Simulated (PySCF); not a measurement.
Species: C2H10OPSi2 (doublet state).
Cartesian coordinates in Å at the GFN2-xTB level; atoms count from 1:
```xyz
16
C2H10OPSi2 angstrom
C     -3.0182    0.3190    0.6174
C     -2.2187   -0.8125    0.1082
O     -0.8826   -0.7726    0.0582
Si     0.2498    0.3803    0.2390
Si     2.1582   -0.9062    0.0716
P      4.0153    0.3453    0.1276
H     -4.0570    0.2121    0.3162
H     -2.9886    0.3792    1.7129
H     -2.6209    1.2592    0.2343
H     -2.6384   -1.7941   -0.0291
H      0.0637    1.1065    1.5111
H      0.0771    1.4337   -0.7831
H      2.3034   -1.6873   -1.1673
H      2.3594   -1.8684    1.1679
H      3.5968    1.1603    1.1616
H      3.5933    1.2543   -0.8231
```

The hyperfine couplings belong to this conformer and change with its torsions.

Identity: `C[CH]O[SiH2][SiH2]P` [radical].

Method used: UKS B3LYP, pcH-1 on C H O P Si, non-relativistic, mean-field spin-orbit, GIAO (PySCF 2.14.0). Isolated species at its GFN2-xTB geometry (one conformer only). The geometry wasn't refined by DFT: couplings that depend on bond lengths, twists or pyramidal angles can differ widely from those at the functional's own minimum. Stability of the SCF solution: not tested.

Q: Give the principal g shifts and their parts.

A: 
```csv
Δg (ppm),1,2,3
relativistic mass correction,-173,-173,-173
gauge correction,-8,29,41
orbital Zeeman/spin–orbit,-33,1113,1624
total,-214,969,1492
```

So g = 2.00210, 2.00329, 2.00381 and g_iso = 2.00307; the tensor is rhombic: the two nearest values differ by 31 % of g3 − g1. 

Q: At 93.526 GHz, how far is the centre of the isotropic spectrum from where a free electron (g = 2.002319) resonates?

A: B = hν/(g μB) with μB/h = 13.99624 MHz/mT gives 3337.24 mT for the free electron and 3335.99 mT at g_iso, 1.25 mT lower.

Q: What effective moment and Curie constant follow for a powder?

A: With the mean of g² = 4.0123 and S(S+1) = 0.75: μ_eff = √(⟨g²⟩S(S+1)) = 1.735 μB and χT = 0.12505·⟨g²⟩·S(S+1) = 0.376 cm³ K/mol (cgs; spin-Hamiltonian part alone).

Q: In a frozen sample, at which fields do the three g values resonate at 9.5, 34, 94 and 263 GHz (hyperfine left aside), and which band first spreads them over more than twice a line width of 1.0 mT?

A: 
| band | GHz | B(g3) mT | B(g2) mT | B(g1) mT | spread mT |
| --- | --- | --- | --- | --- | --- |
| X | 9.5 | 338.73 | 338.82 | 339.02 | 0.29 |
| Q | 34.0 | 1212.30 | 1212.62 | 1213.33 | 1.03 |
| W | 94.0 | 3351.66 | 3352.53 | 3354.51 | 2.86 |
| J | 263.0 | 9377.51 | 9379.96 | 9385.50 | 7.99 |

The spread grows in proportion to the frequency. W band is the first where it exceeds 2.0 mT.

Largest spin populations (Mulliken): C2 (+0.92), C1 (-0.08), O3 (+0.07) and H8 (+0.07). C2 is the only atom above +0.15. The positive populations add up to 1.13 and the negative ones to -0.13, together 2S = 1. The angles at C2 add up to 358.5°, so it is planar; its axial dipolar tensor and the negative coupling of its proton fit spin in a p orbital normal to that plane.

The HOMO–LUMO gaps are 3.87 eV among the α and 6.06 eV among the β orbitals.

Time and hardware: the PySCF run behind this (16 atoms in its input) took 68 s (wall time) on one thread of Arm Neoverse V2, with a peak memory of 0.96 GiB. The host was shared with other jobs, which can slow a run.
